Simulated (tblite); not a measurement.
Compound: C₄H₆O₂P (charge -1).
Numbering: `[CH:1]#[C:2][P@@:3](=[O:4])([O-:5])[CH2:6][CH3:7]` (hydrogens: H8 on C1; H9, H10 on C6; H11, H12, H13 on C7)
Bond orders are those of one Lewis drawing.

Computed with GFN2-xTB (tblite), gas phase: L-BFGS steps from a force-field or distance-geometry start until the largest atomic force falls under 0.01 eV/Å.

Step 64: E = -612.8551 eV
```
atom  x, y, z in Å  |  force x, y, z in eV/Å
C1      2.4532    0.6907   -0.9983   -0.038   0.022   0.085
C2      1.6562    0.3788   -0.1549    0.044   0.015  -0.071
P3      0.5662   -0.0517    1.2332   -0.032  -0.024  -0.026
O4      1.2403   -1.0792    2.0736    0.006  -0.013   0.005
O5      0.0770    1.2027    1.8686   -0.018  -0.003   0.006
C6     -0.7935   -0.8341    0.2262   -0.010  -0.006   0.000
C7     -1.4967    0.2051   -0.6203    0.001   0.009   0.033
H8      3.1416    0.9785   -1.7415    0.015  -0.016  -0.040
H9     -0.3778   -1.6375   -0.3870    0.001   0.008   0.023
H10    -1.4788   -1.2849    0.9531    0.002   0.032  -0.019
H11    -1.8035    1.0295    0.0200    0.020   0.010   0.009
H12    -2.3810   -0.1982   -1.1234    0.047  -0.013  -0.018
H13    -0.8076    0.6007   -1.3670   -0.037  -0.023   0.012
```

Step 65: E = -612.8555 eV
```
atom  x, y, z in Å  |  force x, y, z in eV/Å
C1      2.4528    0.6994   -0.9962    0.003   0.031   0.033
C2      1.6585    0.3750   -0.1558   -0.002   0.004  -0.019
P3      0.5680   -0.0562    1.2327   -0.026  -0.012  -0.012
O4      1.2390   -1.0862    2.0729    0.008  -0.006  -0.004
O5      0.0808    1.1985    1.8699   -0.007  -0.008  -0.003
C6     -0.7948   -0.8341    0.2286   -0.026   0.006  -0.014
C7     -1.4943    0.2034   -0.6229   -0.008   0.024   0.018
H8      3.1381    0.9920   -1.7412    0.008  -0.017  -0.027
H9     -0.3863   -1.6443   -0.3797    0.010   0.000   0.013
H10    -1.4821   -1.2747    0.9587   -0.010   0.016   0.000
H11    -1.7952    1.0350    0.0113    0.027   0.002   0.015
H12    -2.3827   -0.1972   -1.1211    0.051  -0.019  -0.011
H13    -0.8062    0.5898   -1.3750   -0.029  -0.021   0.011
```

Question: Estimate the geometry and energy of step 66. (The exact step hangs on the optimiser's Hessian estimate; all steps are aligned on step 65, rigid shifts and turns removed.)

Answer: E = -612.8559 eV, largest force 0.048 eV/Å
```
atom  x, y, z in Å  |  force x, y, z in eV/Å
C1      2.4526    0.7080   -0.9941    0.030   0.035  -0.007
C2      1.6589    0.3707   -0.1586   -0.031   0.001   0.017
P3      0.5690   -0.0604    1.2315   -0.011   0.001   0.005
O4      1.2390   -1.0917    2.0712    0.005   0.000  -0.015
O5      0.0847    1.1950    1.8701    0.001  -0.014  -0.011
C6     -0.7973   -0.8344    0.2312   -0.028   0.010  -0.017
C7     -1.4922    0.2023   -0.6246   -0.010   0.025   0.002
H8      3.1359    1.0046   -1.7401   -0.003  -0.020  -0.009
H9     -0.3945   -1.6508   -0.3719    0.013  -0.003   0.002
H10    -1.4864   -1.2661    0.9640   -0.021   0.005   0.016
H11    -1.7877    1.0398    0.0045    0.029  -0.007   0.014
H12    -2.3828   -0.1964   -1.1206    0.044  -0.020  -0.003
H13    -0.8037    0.5798   -1.3805   -0.018  -0.012   0.007
```

The energy changes by -0.0004 eV. The first-order estimate −F·Δx gives -0.0005 eV and the mean of the old and new forces, exact on a quadratic surface, -0.0004 eV. The step makes an angle of 81° with the force vector and moves no atom by more than 0.013 Å.
